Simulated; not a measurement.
Coupled-cluster diagnostics for InMe3 (C3H9In).

Geometry of the singlet (r2SCAN-D4/def2-SVP):

Cartesian coordinates in Å:
```
In -0.003 -0.005 0.001
C 2.009 -0.742 0.402
H 2.262 -0.703 1.471
H 2.744 -0.138 -0.155
H 2.108 -1.782 0.051
C -0.798 -0.059 -2.028
H -0.993 0.968 -2.378
H -1.759 -0.598 -2.044
H -0.107 -0.544 -2.733
C -1.214 0.795 1.627
H -2.219 1.092 1.293
H -0.715 1.674 2.066
H -1.315 0.044 2.428
```

In the def2 sets In takes a core potential; there is no spin–orbit coupling. Correlated methods freeze 7 core orbitals; core or outer-core shells of In are correlated, in sets that lack core-valence functions.

(1) Estimate the CCSD(T) correlation energy, the shares of MP2 and (T), T1 and the reference's ⟨S²⟩ for: charge 0, singlet, own geometry in def2-TZVP; and the rough time on 4 threads of AMD EPYC 7R43 on a shared host.

Results:

(1) 
| state | basis | correlation (eV) | MP2 share (%) | (T) share (%) | T1 | ⟨S²⟩ (pure) | wall time |
| --- | --- | --- | --- | --- | --- | --- | --- |
| charge 0, singlet, own geometry | def2-TZVP | -24.176 | 92.0 | 3.4 | 0.011 | 0.00 (0.00) | 88 s |
Customary marks for T1 are 0.02 (closed shells), 0.045 (open shells) and about 0.05 (3d metals). T1 stays under 0.02 throughout.
